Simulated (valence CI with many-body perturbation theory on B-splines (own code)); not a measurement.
# Md LXXXVIII: what the settings do

Computed by valence CI with perturbative core correlation (CI+MBPT): four valence electrons over a frozen Dirac-Fock core [Ne], a basis of 6 s, 6 p, 5 d, 3 f, 1 g functions for each j, with the one-electron correlation potential Σ1, the two-electron term Σ2, the three-electron term Σ3, Breit, model QED; selected CI, second order for the rest, scaled by the run's own slope (own B-spline code, finite nucleus).

The last digits are not significant, and no measured levels were compared; by estimate large intervals hold to a few tenths of a per cent, small ones and those within an open d or f shell to about a per cent.

The reference run has the lowest level (3s^2 3p1/2^2) J=0 and an ionisation energy of 14565.7 eV. Its largest variational space holds 9971 state functions.

Levels are named by their leading jj configuration (3d3/2^4 stands for four electrons in 3d with j = 3/2), which in mixed levels can hold well under half, so a name can repeat and another be missing.

Reference levels: (3s^2 3p1/2 3p3/2) J=1 13539300, (3s^2 3p1/2 3p3/2) J=2 13638500, (3s 3p1/2^2 3p3/2) J=2 15864700, (3s 3p1/2^2 3p3/2) J=1 16121700, (3s^2 3p1/2 3d3/2) J=2 16176100, (3s^2 3p1/2 3d3/2) J=1 16818300, (3s 3p1/2^2 3d3/2) J=1 18562000, (3s 3p1/2^2 3d3/2) J=2 18657900, (3s^2 3p1/2 3d5/2) J=2 19165400, (3s^2 3p1/2 3d5/2) J=3 19197200, (3s 3p1/2^2 3d5/2) J=3 21497500, (3s 3p1/2^2 3d5/2) J=2 21676200 cm⁻¹.

**Question.** Rank these changes by the mean size of the shift of these levels, smallest first.
A. size limit of the variational space 10000 → 3000; second order for the rest on → off
B. three-electron term on → off
C. cutoff of virtual states (hartree) 20402 → 1380.17

**Answer.** A (440 cm⁻¹), B (1000 cm⁻¹), C (2300 cm⁻¹).

Timing: 4 timed runs behind this took 6.9 to 10 s of wall time each, on one thread of Intel Xeon 6975P-C (Granite Rapids). The hosts were shared, so the times are rough.
